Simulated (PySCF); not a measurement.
Isomers of C6H8OSSi, from PBE0-D3(BJ)/def2-SVP geometry optimisation, gas phase in PySCF 2.14.0. One conformer each, no zero-point energy, no frequencies.

**Question.** Which isomer lies lowest at this level?
A. `[SiH3:1][O:2]/[CH:3]=[CH:4]\[c:5]1[cH:6][cH:7][cH:8][s:9]1` with Si1–O2–C3–C4 -179°, C3–C4–C5–C6 180°: A = 3147, B = 639.1, C = 534.6 MHz, dipole 1.51 D
B. `[SiH3:1][O:2][c:3]1[cH:4][cH:5][c:6]([SH:7])[cH:8][cH:9]1` with Si1–O2–C3–C4 -178°, C5–C6–S7–H 0°: A = 4420, B = 503.9, C = 454.8 MHz, dipole 0.80 D
C. `[CH2:1]=[C:2]([O:3][SiH3:4])[c:5]1[cH:6][cH:7][cH:8][s:9]1` with C1–C2–O3–Si4 0°, C1–C2–C5–C6 2°: A = 2920, B = 702.7, C = 570.3 MHz, dipole 0.48 D

**Answer.** B. That is `[SiH3]Oc1ccc(S)cc1`, 18.3 kcal/mol below the next.

```tsv
SMILES	mapped SMILES	E (Eh)	relative (kcal/mol)	relative (kJ/mol)	dipole (D)
[SiH3]Oc1ccc(S)cc1	[SiH3:1][O:2][c:3]1[cH:4][cH:5][c:6]([SH:7])[cH:8][cH:9]1	-995.34187	0.0	0.0	0.80
[SiH3]O/C=C\c1cccs1	[SiH3:1][O:2]/[CH:3]=[CH:4]\[c:5]1[cH:6][cH:7][cH:8][s:9]1	-995.31271	18.3	76.6	1.51
C=C(O[SiH3])c1cccs1	[CH2:1]=[C:2]([O:3][SiH3:4])[c:5]1[cH:6][cH:7][cH:8][s:9]1	-995.31199	18.8	78.5	0.48
```

As drawn, the lowest has an S–H bond, which the highest lacks; the highest has a C=C bond outside aromatic rings, which the lowest lacks.

Cost: 3 timed runs behind this (PBE0-D3(BJ)/def2-SVP geometry optimisation; inputs of 17 atoms) took 3.1 to 6.5 min of wall time each, on one thread of various Arm Neoverse and Intel Xeon processors. The hosts were shared with other jobs, which can slow a run.
